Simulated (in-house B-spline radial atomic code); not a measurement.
Bk⁸⁺: [Xe] 4f14 5d10 (5f5/2)5 6s2 (6p1/2)1 (6p3/2)2 7s1 (an excited or competing configuration)

All numbers are computed (Dirac-Hartree-Fock, average of the jj configuration; Fermi nucleus of rms radius 5.81532 fm) with an all-electron radial atomic-structure program (B-spline basis), not measured.

Screening seen three ways: the hydrogenic charge with the same mean radius, Z_r = [3n² - l(l+1)]/(2<r>), the one with the same energy, Z_e = n√(-2ε), and Slater's rules. Values are occupation-weighted means over j. An effective charge above Z reflects the relativistic contraction of the inner shells.

```
shell  electrons   ε (eV)  <r> (bohr)     Z_r    Z_e  Slater
   1s          2  -132680      0.0126  119.03  98.75   96.70
   2s          2   -25594     0.05201  115.37  86.74   92.85
   2p          6   -21371      0.0491  101.84  79.26   92.85
   3s          2  -6754.7      0.1356   99.52  66.84   85.75
   3p          6    -5563      0.1401   89.22  60.66   85.75
   3d         10    -4402      0.1296   81.03  53.96   75.85
   4s          2    -1915      0.2934   81.81  47.46   69.25
   4p          6  -1514.8      0.3153   72.95  42.21   69.25
   4d         10  -1077.7      0.3288   63.88  35.60   57.85
   4f         14  -655.38      0.3212   56.05  27.76   46.45
   5s          2  -547.11      0.6038   62.11  31.71   39.35
   5p          6   -414.9       0.674   54.15  27.61   39.35
   5d         10  -262.12      0.7777   44.36  21.95   25.85
   6s          2  -174.28       1.239   43.58  21.47   16.05
   6p          3   -136.3        1.43   37.05  18.99   16.05
   5f          5  -131.09       0.988   31.88  15.52   17.60
   7s          1  -80.527       2.361   31.13  17.03    9.75
```

The least bound orbital is 7s1/2 at -80.53 eV, and it is also the most diffuse (<r> = 2.361 bohr).

For the 1s electron the small component carries 14.4 % of the norm, the zero-frequency Breit interaction raises the level by 616.2 eV, self-energy by 435.9 eV, and vacuum polarisation lowers it by 117.9 eV.

Cost: the calculation behind this took 2.1 s on one thread (processor not recorded).
